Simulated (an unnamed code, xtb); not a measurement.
One start, two levels: C6H6O (intended: SMILES O1C=CC=CC=C1), flat start with 0.12 A of noise.

```xyz
13

O      1.9181    -0.2633    -0.5624
C      0.9645     0.6340    -1.4253
C     -0.3047     1.0724    -0.8990
C     -1.3048     0.8502    -0.1752
C     -1.1786    -0.1794     0.9189
C      0.1313    -0.9558     1.2128
C      1.0299    -1.3148     0.5398
H      1.5693     1.2147    -1.8457
H     -0.4472     2.0709    -1.5179
H     -2.2213     1.2493    -0.2595
H     -2.0110    -0.4431     1.3265
H     -0.1353    -2.0067     2.0260
H      1.9899    -1.9283     0.6609
```
Charge 0, spin multiplicity 1.

With GFN2-xTB (xtb 6.7.1) the first stationary point (minimum) lies 160.5 kcal/mol below the start; the intended bonds are there; point group Cs.

### Question
What does PBE0-D3(BJ)/def2-TZVP, restricted as run in the unnamed code give from the same start?

### Answer
The same connectivity: the first stationary point (minimum) lies 178.4 kcal/mol below the start; the intended bonds are there; point group Cs.
Distances (Å): O1–C2 1.379, O1–C7 1.379, C2–C3 1.334, C2–H8 1.086, C3–C4 1.443, C3–H9 1.085, C4–C5 1.347, C4–H10 1.085, C5–C6 1.443, C5–H11 1.085, C6–C7 1.334, C6–H12 1.085, C7–H13 1.086; angles (°): C2–O1–C7 110.3, O1–C2–C3 122.8, O1–C2–H8 114.0, C3–C2–H8 123.1, C2–C3–C4 124.8, C2–C3–H9 116.9, C4–C3–H9 118.3, C3–C4–C5 124.3, C3–C4–H10 117.1, C5–C4–H10 118.4, C4–C5–C6 124.3, C4–C5–H11 118.4, C6–C5–H11 117.1, C5–C6–C7 124.8 (the first ones only).  Bonds are judged by distance (1.2 times the sum of covalent radii, 1.32 for bridging hydrogen, 1.5 where pieces are held stiffly; atoms across a flat four-ring of two O, N, S or halogen bridges, and doubly bridged s-block atoms, are not joined).
